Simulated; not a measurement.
Reactions of ClH₆MgNSi₂ (`[SiH3][N]([SiH3])[Mg][Cl]`).

Program: an electronic-structure code. Geometries: PBE0-D4/def2-TZVP. ΔE: electronic, gas phase. CBS: MP2 limit from def2 TZ/QZ plus the TZ coupled-cluster correction, frozen cores. This one scheme is used for every species. Functionals use def2-TZVPP. Open shells (•) are unrestricted, without spin–orbit coupling. For Mg outer-core shells are correlated without core-valence functions, which leaves a few kJ/mol of doubt a bond. One conformer a species, not always the lowest.

```
                                                                                      reaction  CCSD(T)/CBS(def2) (eV)
                           `[SiH3][N]([SiH3])[Mg][Cl]` + H–F → `[F][Mg][Cl]` + `[SiH3]N[SiH3]`                   -0.77
                        `[SiH3][N]([SiH3])[Mg][Cl]` + CH₃OH → `C[O][Mg][Cl]` + `[SiH3]N[SiH3]`                   -0.21
                             `[SiH3][N]([SiH3])[Mg][Cl]` + H₂ → `[MgH][N]([SiH3])[SiH3]` + HCl                       ?
                 `[SiH3][N]([SiH3])[Mg][Cl]` + silanol → `[SiH3][O][Mg][Cl]` + `[SiH3]N[SiH3]`                   -0.61
                          `[SiH3][N]([SiH3])[Mg][Cl]` + H₂S → `[SH][Mg][Cl]` + `[SiH3]N[SiH3]`                   -0.33
                                `[SiH3][N]([SiH3])[Mg][Cl]` → `[Mg][Cl]`• + `[SiH3][N][SiH3]`•                    4.44
                        `[SiH3][N]([SiH3])[Mg][Cl]` + NH₃ → `[NH2][Mg][N]([SiH3])[SiH3]` + HCl                       ?
                          `[SiH3][N]([SiH3])[Mg][Cl]` + HCl → `[Cl][Mg][Cl]` + `[SiH3]N[SiH3]`                   -1.01
                          `[SiH3][N]([SiH3])[Mg][Cl]` + H₂O → `[OH][Mg][Cl]` + `[SiH3]N[SiH3]`                   -0.19
`[SiH3][N]([SiH3])[Mg][Cl]` + `[SiH3]N[SiH3]` → `[SiH3][N]([SiH3])[Mg][N]([SiH3])[SiH3]` + HCl                       ?
```

**Question.** Fill in the missing values. (Best estimate.)

**Answer.** The calculation gave: `[SiH3][N]([SiH3])[Mg][Cl]` + H₂ → `[MgH][N]([SiH3])[SiH3]` + HCl: +1.87 eV; `[SiH3][N]([SiH3])[Mg][Cl]` + NH₃ → `[NH2][Mg][N]([SiH3])[SiH3]` + HCl: +1.47 eV; `[SiH3][N]([SiH3])[Mg][Cl]` + `[SiH3]N[SiH3]` → `[SiH3][N]([SiH3])[Mg][N]([SiH3])[SiH3]` + HCl: +0.96 eV.

Largest T1 diagnostic: 0.018, for `[SiH3][N][SiH3]`•.

Wall times of runs on species here (2 to 19 atoms): PBE0-D4/def2-TZVPP single point (21 runs), 0.05 to 23 s each on 2 to 4 threads, plus one NVIDIA H100 GPU for one of the runs; CCSD(T)/def2-TZVPP single point (21 runs), 0.1 s to 3.4 min each on 2 to 4 threads, plus one NVIDIA H100 GPU for 3 of the runs; PBE0-D4/def2-TZVP relaxation (21 runs), 0.15 to 76 s each on 2 to 4 threads, plus one NVIDIA H100 GPU for 2 of the runs; PBE0-D4/def2-TZVP vibrational analysis (20 runs), 0.15 s to 4.4 min each on 2 to 4 threads, plus one NVIDIA H100 GPU for one of the runs. They ran on various AMD EPYC, Arm Neoverse and Intel Xeon processors (where recorded). Some hosts and some GPUs were shared, and the program was a development build.
